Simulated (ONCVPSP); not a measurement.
## Cutoff test, Sc, ONCV

- Element: Sc
- Generator: ONCVPSP 4.0.1
- Type: optimised norm-conserving Vanderbilt (ONCV)
- Functional: PBE
- Relativity: scalar-relativistic
- Frozen core: [Ne]
- Valence charge: 11
- Reference configuration: 3s2 3p6 3d1 4s2
- Partial waves: 3s+4s: rc 1.95 bohr, ncon 4, nbas 7, qcut 6.7 1/bohr, 2 projectors; 3p: rc 1.20 bohr, ncon 5, nbas 8, qcut 6.2 1/bohr, 2 projectors, debl 1.7 Ha; 3d: rc 2.00 bohr, ncon 4, nbas 9, qcut 8.8 1/bohr, 2 projectors, debl 1.1 Ha
- Local potential: polynomial inside 0.90 bohr (lpopt 5, dvloc0 0 Ha)
- Core correction: Teter function, fcfact 3, rcfact 1.15

Problem. For each optimised wave give the share of its norm inside rc, the residual kinetic energy above qcut (Ha) and the cutoffs (Ha) for errors of 10, 1, 0.1 and 0.01 mHa per electron.

Solution.

| wave | norm inside rc | residual KE | 10 mHa | 1 mHa | 0.1 mHa | 0.01 mHa |
| --- | --- | --- | --- | --- | --- | --- |
| 3s | 0.969 | 2.2e-07 | 4.8 | 11.3 | 15.7 | 18.4 |
| 4s | 0.064 | 6.9e-07 | 3.6 | 8.9 | 15.3 | 18.7 |
| 3p | 0.589 | 1.8e-03 | 12.3 | 42.0 | 116.7 | 137.9 |
| p projector 2 | 0.094 | 4.2e-04 | 11.0 | 15.4 | 50.6 | 154.6 |
| 3d | 0.654 | 1.1e-07 | 19.9 | 25.0 | 29.0 | 32.4 |
| d projector 2 | 0.103 | 1.5e-07 | 19.9 | 25.7 | 30.2 | 33.7 |

The occupied waves need 42 Ha and 117 Ha for 1 and 0.1 mHa. 1 of 4 tests not solved or not reliable.

The ONCVPSP run behind this took 3.1 s on one thread (processor not recorded).
